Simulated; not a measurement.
# Ge29H35(F)1 nanodot, groups spread as far apart as possible (charge 0, multiplicity 1)

Computed with PBE-D3(BJ)/def2-SVP.

The HOMO is -5.95 eV and the dipole moment is 1.99 D. The LUMO is -2.34 eV and the HOMO–LUMO gap comes out as 3.60 eV. The vertical ionisation energy (Delta-SCF) is 7.26 eV and the total energy comes out as -60338.0338 Ha.

Bond lengths (Å): Ge1–Ge2 2.465, Ge1–Ge3 2.461, Ge1–Ge4 2.461, Ge1–Ge5 2.462, Ge2–Ge6 2.464, Ge2–Ge8 2.460, Ge2–Ge11 2.460, Ge3–Ge7 2.461, Ge3–Ge9 2.461, Ge3–Ge12 2.461, Ge4–Ge10 2.461, Ge4–Ge14 2.461, Ge4–Ge15 2.461, Ge5–Ge13 2.461, Ge5–Ge16 2.461, Ge5–Ge17 2.461, Ge6–Ge18 2.459, Ge6–Ge20 2.459, Ge6–F65 1.787, Ge7–Ge18 2.458, Ge7–Ge21 2.454, Ge7–H30 1.562, Ge8–Ge19 2.453, Ge8–Ge22 2.454, Ge8–H31 1.560, Ge9–Ge19 2.454, Ge9–Ge23 2.454, Ge9–H32 1.562, Ge10–Ge20 2.458, Ge10–Ge21 2.454, Ge10–H33 1.562, Ge11–Ge24 2.453, Ge11–Ge25 2.454, Ge11–H34 1.560, Ge12–Ge26 2.454, Ge12–Ge27 2.454, Ge12–H35 1.562, Ge13–Ge22 2.454, Ge13–Ge23 2.454, Ge13–H36 1.562, Ge14–Ge24 2.454, Ge14–Ge28 2.454, Ge14–H37 1.562, Ge15–Ge26 2.454, Ge15–Ge29 2.454, Ge15–H38 1.562, Ge16–Ge25 2.454, Ge16–Ge28 2.454, Ge16–H39 1.562, Ge17–Ge27 2.454, Ge17–Ge29 2.454, Ge17–H40 1.562, Ge18–H41 1.559, Ge18–H42 1.551, Ge19–H43 1.553, Ge19–H44 1.560, Ge20–H45 1.559, Ge20–H46 1.551, Ge21–H47 1.560, Ge21–H48 1.553, Ge22–H49 1.560, Ge22–H50 1.553, Ge23–H51 1.560, Ge23–H52 1.553, Ge24–H53 1.553, Ge24–H54 1.560, Ge25–H55 1.553, Ge25–H56 1.560, Ge26–H57 1.553, Ge26–H58 1.560, Ge27–H59 1.553, Ge27–H60 1.560, Ge28–H61 1.560, Ge28–H62 1.553, Ge29–H63 1.553, Ge29–H64 1.560. Angles (°): Ge2–Ge1–Ge3 109.7, Ge2–Ge1–Ge4 109.7, Ge2–Ge1–Ge5 108.9, Ge3–Ge1–Ge4 109.6, Ge3–Ge1–Ge5 109.4, Ge4–Ge1–Ge5 109.4, Ge1–Ge2–Ge6 106.8, Ge1–Ge2–Ge8 109.6, Ge1–Ge2–Ge11 109.6, Ge6–Ge2–Ge8 110.2, Ge6–Ge2–Ge11 110.2, Ge8–Ge2–Ge11 110.3, Ge1–Ge3–Ge7 109.3, Ge1–Ge3–Ge9 109.2, Ge1–Ge3–Ge12 109.1, Ge7–Ge3–Ge9 109.8, Ge7–Ge3–Ge12 109.4, Ge9–Ge3–Ge12 109.9, Ge1–Ge4–Ge10 109.3, Ge1–Ge4–Ge14 109.2, Ge1–Ge4–Ge15 109.1, Ge10–Ge4–Ge14 109.8, Ge10–Ge4–Ge15 109.4, Ge14–Ge4–Ge15 110.0, Ge1–Ge5–Ge13 109.1, Ge1–Ge5–Ge16 109.1, Ge1–Ge5–Ge17 109.2, Ge13–Ge5–Ge16 109.8, Ge13–Ge5–Ge17 109.8, Ge16–Ge5–Ge17 109.7, Ge2–Ge6–Ge18 114.2, Ge2–Ge6–Ge20 114.2, Ge2–Ge6–F65 106.8, Ge18–Ge6–Ge20 104.8, Ge18–Ge6–F65 108.3, Ge20–Ge6–F65 108.3, Ge3–Ge7–Ge18 112.5, Ge3–Ge7–Ge21 112.6, Ge3–Ge7–H30 108.9, Ge18–Ge7–Ge21 103.9, Ge18–Ge7–H30 109.2, Ge21–Ge7–H30 109.6, Ge2–Ge8–Ge19 112.3, Ge2–Ge8–Ge22 111.8, Ge2–Ge8–H31 108.7, Ge19–Ge8–Ge22 104.1, Ge19–Ge8–H31 110.0, Ge22–Ge8–H31 109.8, Ge3–Ge9–Ge19 112.5, Ge3–Ge9–Ge23 112.3, Ge3–Ge9–H32 108.5, Ge19–Ge9–Ge23 104.1, Ge19–Ge9–H32 109.7, Ge23–Ge9–H32 109.7, Ge4–Ge10–Ge20 112.4, Ge4–Ge10–Ge21 112.6, Ge4–Ge10–H33 108.9, Ge20–Ge10–Ge21 103.9, Ge20–Ge10–H33 109.2, Ge21–Ge10–H33 109.6, Ge2–Ge11–Ge24 112.3, Ge2–Ge11–Ge25 111.8, Ge2–Ge11–H34 108.7, Ge24–Ge11–Ge25 104.2, Ge24–Ge11–H34 110.0, Ge25–Ge11–H34 109.8, Ge3–Ge12–Ge26 112.6, Ge3–Ge12–Ge27 112.5, Ge3–Ge12–H35 108.5, Ge26–Ge12–Ge27 103.7, Ge26–Ge12–H35 109.7, Ge27–Ge12–H35 109.8, Ge5–Ge13–Ge22 112.6, Ge5–Ge13–Ge23 112.5, Ge5–Ge13–H36 108.5, Ge22–Ge13–Ge23 103.7, Ge22–Ge13–H36 109.8, Ge23–Ge13–H36 109.7, Ge4–Ge14–Ge24 112.5, Ge4–Ge14–Ge28 112.3, Ge4–Ge14–H37 108.5, Ge24–Ge14–Ge28 104.1, Ge24–Ge14–H37 109.7, Ge28–Ge14–H37 109.7, Ge4–Ge15–Ge26 112.6, Ge4–Ge15–Ge29 112.5, Ge4–Ge15–H38 108.5, Ge26–Ge15–Ge29 103.7, Ge26–Ge15–H38 109.7, Ge29–Ge15–H38 109.8, Ge5–Ge16–Ge25 112.6, Ge5–Ge16–Ge28 112.5, Ge5–Ge16–H39 108.5, Ge25–Ge16–Ge28 103.7, Ge25–Ge16–H39 109.7, Ge28–Ge16–H39 109.7, Ge5–Ge17–Ge27 112.4, Ge5–Ge17–Ge29 112.4, Ge5–Ge17–H40 108.5, Ge27–Ge17–Ge29 104.0, Ge27–Ge17–H40 109.7, Ge29–Ge17–H40 109.7, Ge6–Ge18–Ge7 107.2, Ge6–Ge18–H41 107.6, Ge6–Ge18–H42 112.8, Ge7–Ge18–H41 107.8, Ge7–Ge18–H42 112.8, H41–Ge18–H42 108.5, Ge8–Ge19–Ge9 109.2, Ge8–Ge19–H43 112.3, Ge8–Ge19–H44 107.5, Ge9–Ge19–H43 112.3, Ge9–Ge19–H44 107.5, H43–Ge19–H44 107.9, Ge6–Ge20–Ge10 107.2, Ge6–Ge20–H45 107.6, Ge6–Ge20–H46 112.8, Ge10–Ge20–H45 107.8, Ge10–Ge20–H46 112.8, H45–Ge20–H46 108.5, Ge7–Ge21–Ge10 109.3, Ge7–Ge21–H47 107.6, Ge7–Ge21–H48 112.1, Ge10–Ge21–H47 107.6, Ge10–Ge21–H48 112.1, H47–Ge21–H48 108.0, Ge8–Ge22–Ge13 109.3, Ge8–Ge22–H49 107.5, Ge8–Ge22–H50 112.3, Ge13–Ge22–H49 107.4, Ge13–Ge22–H50 112.3, H49–Ge22–H50 107.9, Ge9–Ge23–Ge13 109.1, Ge9–Ge23–H51 107.4, Ge9–Ge23–H52 112.3, Ge13–Ge23–H51 107.4, Ge13–Ge23–H52 112.4, H51–Ge23–H52 107.9, Ge11–Ge24–Ge14 109.2, Ge11–Ge24–H53 112.3, Ge11–Ge24–H54 107.5, Ge14–Ge24–H53 112.3, Ge14–Ge24–H54 107.5, H53–Ge24–H54 107.9, Ge11–Ge25–Ge16 109.2, Ge11–Ge25–H55 112.2, Ge11–Ge25–H56 107.5, Ge16–Ge25–H55 112.3, Ge16–Ge25–H56 107.4, H55–Ge25–H56 107.9, Ge12–Ge26–Ge15 109.2, Ge12–Ge26–H57 112.4, Ge12–Ge26–H58 107.3, Ge15–Ge26–H57 112.4, Ge15–Ge26–H58 107.3, H57–Ge26–H58 107.9, Ge12–Ge27–Ge17 109.0, Ge12–Ge27–H59 112.4, Ge12–Ge27–H60 107.3, Ge17–Ge27–H59 112.4, Ge17–Ge27–H60 107.5, H59–Ge27–H60 107.9, Ge14–Ge28–Ge16 109.1, Ge14–Ge28–H61 107.4, Ge14–Ge28–H62 112.3, Ge16–Ge28–H61 107.4, Ge16–Ge28–H62 112.4, H61–Ge28–H62 107.9, Ge15–Ge29–Ge17 109.0, Ge15–Ge29–H63 112.4, Ge15–Ge29–H64 107.3, Ge17–Ge29–H63 112.4, Ge17–Ge29–H64 107.5, H63–Ge29–H64 107.9.
